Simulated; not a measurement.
Ionisation ladder of nobelium, from No LXXXVII to No XCI. Each ion is in the ground configuration listed by NIST, and IE = E(next ion) - E(this ion). Method: Dirac Kohn-Sham, PBE, spin-unpolarised, spherical densities, finite nucleus; open shells are shared between the two j in proportion to 2j + 1; Fermi nuclear charge, rms radius 5.9 fm (estimated from 0.836 A^(1/3) + 0.57 fm); computed with a radial shooting solver on a logarithmic mesh with Libxc functionals.

| species | configuration | IE, Delta-SCF (eV) | -e(HOMO) (eV) | HOMO | <r> HOMO (bohr) | IE, NIST (eV) | kind | error (eV) |
|---|---|---|---|---|---|---|---|---|
| No LXXXVII | [Ne] 3s2 3p4 | 13425.5 | 12729.9 | 3p3/2 | 0.127 | 12800 | theory | +625.5 |
| No LXXXVIII | [Ne] 3s2 3p3 | 13617.9 | 12917.3 | 3p3/2 | 0.126 | 12980 | theory | +637.9 |
| No LXXXIX | [Ne] 3s2 3p2 | 13810.2 | 13104.8 | 3p3/2 | 0.126 | 15000 | theory | -1189.8 |
| No XC | [Ne] 3s2 3p1 | 14002.0 | 13291.9 | 3p3/2 | 0.125 | 15200 | theory | -1198.0 |
| No XCI | [Ne] 3s2 | 15695.0 | 15598.4 | 3s1/2 | 0.117 | 15600 | theory | +95.0 |

Reference values: NIST Atomic Spectra Database (exp. = measured, semi-emp. = semi-empirical, theory = theoretical value adopted there). The ionisation energy per charge of the ion left behind rises most, in proportion, at No XCI ([Ne] 3s2), from 155.58 to 172.47 eV. Spin polarisation and multiplet splitting are left out, so open shells lie too high by an amount that depends on their filling. Sharing an open shell by 2j + 1 raises it above the true ground level by a part of the spin-orbit splitting, which enters the differences from NIST.

Beside tabulated values, note that spin-unpolarised runs miss the spin-polarisation part of the exchange energy of open shells.

Timing: 6 timed runs behind this took 0.06 to 5.2 s of wall time each (median 0.08 s), on one thread (processor not recorded).
